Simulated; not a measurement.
`C=C(F)[SiH3]` and `C=C([SiH3])BC` differ in one atom or group.

PBE0-D4/def2-TZVP geometries, multiplicity 1. Each molecule was computed in one conformer, which needn't be the lowest.

| property | `C=C(F)[SiH3]` |
| --- | --- |
| HOMO–LUMO gap (ωB97M-V/def2-TZVPP) / eV | 11.77 |
| HOMO energy (PBE0/def2-TZVPP) / eV | -7.82 |
| HOMO–LUMO gap (PBE0/def2-TZVPP) / eV | 7.40 |
| HOMO energy (ωB97M-V/def2-TZVPP) / eV | -10.07 |
| LUMO energy (PBE/def2-TZVPP) / eV | -1.40 |
| HOMO energy (B3LYP/def2-TZVPP) / eV | -7.59 |

Q: Give the same properties after the change, and the shifts. (Estimate.)

A: The calculation gave: 
```tsv
property	`C=C([SiH3])BC`	shift
HOMO–LUMO gap (ωB97M-V/def2-TZVPP) / eV	10.62	-1.15
HOMO energy (PBE0/def2-TZVPP) / eV	-8.20	-0.38
HOMO–LUMO gap (PBE0/def2-TZVPP) / eV	6.34	-1.06
HOMO energy (ωB97M-V/def2-TZVPP) / eV	-10.43	-0.36
LUMO energy (PBE/def2-TZVPP) / eV	-2.84	-1.44
HOMO energy (B3LYP/def2-TZVPP) / eV	-8.02	-0.43
```

With PBE0 the HOMO falls by 0.38 eV and the LUMO falls by 1.43 eV, so the gap narrows by about 1.05 eV. PBE moves the HOMO by -0.31 eV and ωB97M-V by -0.36 eV.

B3LYP here is the variant with VWN-RPA as its local correlation; programs differ in this.

Positive LUMOs are unbound, so they and the gaps depend on the basis.

Wall-clock times of runs on species here (9 to 14 atoms): PBE0-D4/def2-TZVPP single point (2 runs), 2.3 to 6 s each on 2 to 4 threads; PBE0-D4/def2-TZVP vibrational analysis, 94 s on 2 threads. They ran on Arm Neoverse N1 or Arm Neoverse V2. The hosts were shared, so the times are rough. The program was a development build.
